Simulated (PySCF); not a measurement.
Compound: C6H13PS.
Structure used (PBE0-D3(BJ)/def2-SVP), in Å, numbered top down from 1:
```
atom  x, y, z in Å
C1     2.661    0.150    0.720
C2     1.327    0.236   -0.004
C3     0.456    1.409    0.453
C4    -0.859    1.550   -0.308
C5    -1.795    0.358   -0.130
C6    -1.199   -0.951   -0.644
P7     0.408   -1.355    0.130
S8     1.314   -2.940   -0.543
H9     2.517    0.070    1.810
H10    3.262    1.053    0.529
H11    3.231   -0.728    0.386
H12    1.511    0.322   -1.091
H13    1.047    2.334    0.350
H14    0.248    1.305    1.534
H15   -1.372    2.467    0.021
H16   -0.644    1.688   -1.383
H17   -2.747    0.546   -0.651
H18   -2.050    0.251    0.939
H19   -1.864   -1.813   -0.480
H20   -0.996   -0.910   -1.727
H21    0.069   -1.366    1.519
```

The calculation used delta-SCF UKS SCAN, pcX-2 on the ionised atom, pcseg-1 elsewhere, spin-free X2C (PySCF). Every row has its own mixed basis.

| ionised atom | basis functions | E(ground) (Eh) | E(ionised) (Eh) |
| --- | --- | --- | --- |
| C1 | 216 | -977.74493 | -967.06095 |
| C2 | 216 | -977.74694 | -967.06333 |
| C3 | 216 | -977.74583 | -967.05490 |
| C4 | 216 | -977.74604 | -967.05496 |
| C5 | 216 | -977.74619 | -967.05102 |
| C6 | 216 | -977.74650 | -967.06174 |
| P7 | 227 | -977.83945 | -898.77888 |
| S8 | 227 | -977.87827 | -886.92255 |

Problem. Turn these total energies into binding energies.

Solution. E(ionised) − E(ground), at 27.2114 eV a hartree:

| atom | environment | difference (Eh) | binding energy (eV) |
| --- | --- | --- | --- |
| C1 | methyl carbon | 10.68398 | 290.73 |
| C2 | sp3 carbon bound to phosphorus | 10.68361 | 290.72 |
| C3 | ring CH2 carbon | 10.69093 | 290.91 |
| C4 | ring CH2 carbon | 10.69108 | 290.92 |
| C5 | ring CH2 carbon | 10.69517 | 291.03 |
| C6 | sp3 carbon bound to phosphorus | 10.68476 | 290.75 |
| P7 | phosphorus bonded to 2 C, S and H | 79.06057 | 2151.35 |
| S8 | sulfur bonded to P | 90.95572 | 2475.03 |

Problem. How much do the ground-state energies differ, and what would follow from using one of them for all holes?

Solution. They run from -977.8783 Eh (core basis on S8) to -977.7449 Eh (on C1), 0.1334 Eh or 3.63 eV apart, though the state is the same; only basis and grid differ. Pairing the ion of C1 with the ground state of S8 would put its binding energy 3.63 eV too high.

Only 1s holes are shown. The structure is a single PBE0-D3(BJ)/def2-SVP conformer in the gas phase; no vibrational or solvent corrections.

On one thread, Arm Neoverse V2 (aarch64), no GPU, on a shared host, this took 2.6 min of wall time and 0.68 GiB of memory at its peak.
